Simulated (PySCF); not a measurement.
Structure from NMR data

Molecular formula: C₆H₆NO₂P. Simulated spectra:

¹H NMR (300 MHz, computed): δ 10.08 (m, 1H), 9.44 (m, 1H), 8.98 (m, 1H), 4.17 (s, 3H).

¹³C{¹H} NMR (computed): δ 172.4 (C), 160.5 (CH), 159.0 (CH), 158.6 (CH), 157.6 (C), 53.6 (CH3).

- shielding tensors at PBE0/pcSseg-1 (GIAO)
- geometry from GFN2-xTB
- run in PySCF 2.14
- fast rotation and ring inversion assumed for equivalent nuclei, a single conformation, in vacuum, non-relativistic

δ = σ(ref) − σ, references computed at the same level: ¹H, ¹³C against TMS.

Task: Which of these isomers gave the spectra?
A. COC(=O)c1cnccp1
B. COc1nccpc1C=O
C. COC(=O)c1ccpcn1
D. COC(=O)c1cncpc1

Result: A. 

- 6 carbon signals for 6 carbons: no two carbons are equivalent.
- Carbon types of the structure: 2 × C, 3 × CH, 1 × CH3, which accounts for all hydrogens.
- δC 172.4: ester carbonyl carbon; lone-pair donation from the attached heteroatom keeps it upfield of a ketone carbonyl.
- δC 160.5, 159.0: aromatic CH next to a ring nitrogen; the adjacent pyridine-type nitrogen withdraws density from it.
- δC 158.6: aromatic CH.
- δH 10.08, 9.44: hydrogen on an aromatic CH next to a ring nitrogen; ring current plus the neighbouring ring nitrogen.
- δH 8.98: hydrogen on an aromatic CH; aromatic region.

The others: COc1nccpc1C=O has carbons computed at 193.9, 172.0, 159.0, 152.0, 151.0, 55.8; COC(=O)c1ccpcn1 has carbons computed at 190.6, 177.0, 174.7, 149.1, 129.3, 54.5; COC(=O)c1cncpc1 has carbons computed at 196.4, 178.8, 172.5, 153.5, 126.7, 54.5.

Splittings by ³¹P in the carbon and heteronuclear signals aren't shown, as no couplings were computed. Shifts are as computed. Against solution values, carbons near 30 ppm lie about +3 ppm off and those near 130 ppm about +5 ppm. Of 1211 compounds with measured shifts, 218 miss one by over three times the rms of a fit or turn the order of signals round; such compounds aren't used in these exercises. Multiplicities follow the n + 1 count of equivalent neighbours, as no J values were calculated; m marks all less simple cases, F and P coupling included.

Run times: 4 timed runs behind this (PBE0/pcSseg-1 NMR shielding; inputs of 16 atoms) needed 35 s to 2.1 min of wall time each, on one thread of Arm Neoverse N1 or Arm Neoverse V1 (where recorded). Some hosts were shared with other jobs, which can slow a run.
